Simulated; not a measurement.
Calculated with an electronic-structure code (gas phase, PBE0-D4/def2-TZVP geometries, no zero-point term in ΔE). CCSD(T)/CBS is the MP2 limit (def2-TZVPP, def2-QZVPP) plus CCSD(T) − MP2 in def2-TZVPP, frozen cores. This one scheme is used for every species. DFT in def2-TZVPP. B3LYP here is the variant with VWN-RPA as its local correlation; programs differ in this. HSE06 is defined as in plane-wave codes. One conformer a species, not always the lowest.

Reaction (hydrogenolysis of a C–C bond): `BN([SiH3])CC` + H₂ → `BN(C)[SiH3]` + CH₄

Question: Is it downhill or uphill in electronic energy at CCSD(T)/CBS, and by how much? (An estimate is asked.)

Answer: The calculation gave: Downhill: ΔE = -0.63 eV.

Question: What do these levels give: PBE-D4, HSE06-D4, BHLYP-D4, CAM-B3LYP-D4, B3LYP, MP2/def2-SVP, MP2/def2-TZVPP, CCSD(T)/def2-TZVPP, SCS-MP2/def2-QZVPP, HF/CBS(def2), MP2/CBS(def2), CCSD/CBS(def2)? (An estimate is asked.)

Answer: Computed: PBE-D4 -0.63, HSE06-D4 -0.66, BHLYP-D4 -0.70, CAM-B3LYP-D4 -0.69, B3LYP -0.78, MP2/def2-SVP -0.61, MP2/def2-TZVPP -0.60, CCSD(T)/def2-TZVPP -0.64, SCS-MP2/def2-QZVPP -0.64, HF/CBS(def2) -0.85, MP2/CBS(def2) -0.60, CCSD/CBS(def2) -0.67 eV.

Largest T1 diagnostic among the species: 0.012.

Leaving LDA and LC-ωPBE aside and taking each functional with its dispersion term where it has one, the values, not all of them listed here, spread over 0.15 eV, from B2PLYP to revPBE-D4. LDA lies +0.11 eV from PBE without D4. The D4 term adds +0.11 eV with B3LYP and +0.06 eV with PBE0; it sums over pairs of atoms, weighted by their polarisabilities, and B3LYP, whose exchange is more repulsive, gets the larger term. In def2-TZVPP, CCSD(T) changes the Hartree–Fock value by +0.21 eV (the triples alone add +0.04 eV) and MP2 changes it by +0.24 eV.

Wall-clock times of runs on species here (2 to 15 atoms): revPBE-D4/def2-TZVPP single point (4 runs), 0.1 to 4.6 s each on 2 to 4 threads; BHLYP-D4/def2-TZVPP single point (4 runs), 0.1 to 7 s each on 2 to 4 threads; HSE06-D4/def2-TZVPP single point, 5.5 s on 2 threads; CCSD(T)/def2-TZVPP single point (4 runs), 0.1 s to 24 min each on 2 to 4 threads. The processor was Arm Neoverse N1 (where recorded). Some hosts were shared, so the times are rough. The program was a development build.
